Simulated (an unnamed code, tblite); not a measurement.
A ladder of methods for CH3AlClI (SMILES [CH3][Al]([Cl])[I])

CH3AlClI: 7 atoms, total charge 0, spin state singlet. SMILES: `[CH3][Al]([Cl])[I]`. Geometry: relaxed at PBE0-D4/def2-TZVP.

Each level gives the vertical ionisation energy (to the doublet cation) (eV). The values are calculated.

| level | kind | program | value (eV) |
| --- | --- | --- | --- |
| GFN1-xTB | semi-empirical | tblite | 14.47 |
| HF/def2-SVP (core potential) | Hartree–Fock | unnamed code | 9.25 |
| SVWN5/def2-SVP (core potential) | LDA | unnamed code | 9.82 |
| PBE/def2-SVP (core potential) | GGA | unnamed code | 9.63 |
| r2SCAN/def2-SVP (core potential) | meta-GGA | unnamed code | 9.87 |
| B3LYP/def2-SVP (core potential) | global hybrid | unnamed code | 9.87 |
| CAM-B3LYP/def2-SVP (core potential) | range-separated hybrid | unnamed code | 10.02 |
| B2PLYP/def2-SVP (core potential) | double hybrid | unnamed code | 9.89 |
| MP2/def2-SVP (core potential) | perturbation theory | unnamed code | 9.87 |
| CCSD/def2-SVP (core potential) | coupled cluster or CI | unnamed code | 9.75 |

Spin-orbit coupling is left out. The values span 9.25 to 14.47 eV. The xTB values lack the empirical shift that such differences need. In the correlated wave-function rows the outer d shell of I is correlated, in sets not made for it.

Wall-clock times with 7 atoms in the input: unnamed code (18 runs), 3.6 s to 2 min each on one thread of Arm Neoverse V1. The hosts were shared, and the unnamed code was a development build.
